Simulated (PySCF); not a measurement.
This PySCF input asks for the NMR shieldings of `C[Se]CC(C)C`, C5H12Se; the geometry comes from GFN2-xTB.

```python
import basis_set_exchange as bse
import numpy as np
from pyscf import gto, dft
from pyscf.prop import nmr

atoms = """
C     3.266725    0.152184   -0.112234
Se    1.764691   -0.911362    0.532984
C     0.352078    0.287286   -0.154803
C    -1.025113   -0.038187    0.406073
C    -2.027737    1.008340   -0.079209
C    -1.463640   -1.440107   -0.003557
H     3.191479    0.257778   -1.191980
H     4.179770   -0.375924    0.146748
H     3.250721    1.127021    0.369218
H     0.656620    1.296979    0.130630
H     0.360810    0.204766   -1.244626
H    -0.970734    0.004950    1.500392
H    -2.091446    0.996294   -1.165631
H    -1.731143    2.006161    0.237106
H    -3.015811    0.800832    0.324216
H    -0.740667   -2.175297    0.351377
H    -2.435516   -1.678145    0.421978
H    -1.529846   -1.517250   -1.087003
"""
names = dict.fromkeys(["C", "Se", "H"], "pcSseg-1")
basis = {el: gto.basis.parse(bse.get_basis(n, elements=[el], fmt="nwchem")) for el, n in names.items()}
mol = gto.M(atom=atoms, basis=basis, charge=0, verbose=0)
mf = dft.RKS(mol, xc="PBE0")
mf.grids.level = 2
mf.grids.alignment = dft.numint.BLKSIZE   # the property module wants whole blocks of grid points
mf.conv_tol = 1e-9
mf.kernel()

calc = nmr.RKS(mf)   # GIAO
C = mf.mo_coeff
Co = C[:, mf.mo_occ > 0]
resp = mf.gen_response(singlet=True, hermi=2)
def vind(x):   # induced exchange potential for any number of trial vectors
    d = np.einsum("pi,xij,qj->xpq", C, 2 * x.reshape(-1, C.shape[1], Co.shape[1]), Co, optimize=True)
    return np.einsum("xpq,pi,qj->xij", resp(d - d.transpose(0, 2, 1)), C, Co, optimize=True).ravel()
mo1, _ = nmr.rhf.solve_mo1(calc, with_cphf=vind)
sigma = calc.kernel(mo1)
for i, s in enumerate(sigma):   # ppm
    print("%2d %-2s %9.2f" % (i, mol.atom_pure_symbol(i), np.trace(s) / 3))
```

Question: Give the expected output.

Answer: 
```
 0 C     171.21
 1 Se   1702.39
 2 C     139.05
 3 C     154.42
 4 C     160.61
 5 C     162.25
 6 H      29.67
 7 H      30.00
 8 H      29.60
 9 H      29.37
10 H      29.19
11 H      29.92
12 H      30.98
13 H      30.56
14 H      30.50
15 H      30.31
16 H      30.69
17 H      31.17
```

These numbers come from an equivalent density-fitted implementation of the same equations, which agrees with the script to about 0.01 ppm for H and up to a few tenths of a ppm for heavy atoms, so last digits may differ.

Relativistic effects, spin–orbit coupling among them, are left out; they matter for Se and for the light atoms bonded to it.

Size and cost of the density-fitted run: 186 basis functions, 29 s wall time on 1 thread of an Arm Neoverse V1, shared host; peak memory 0.89 GiB.
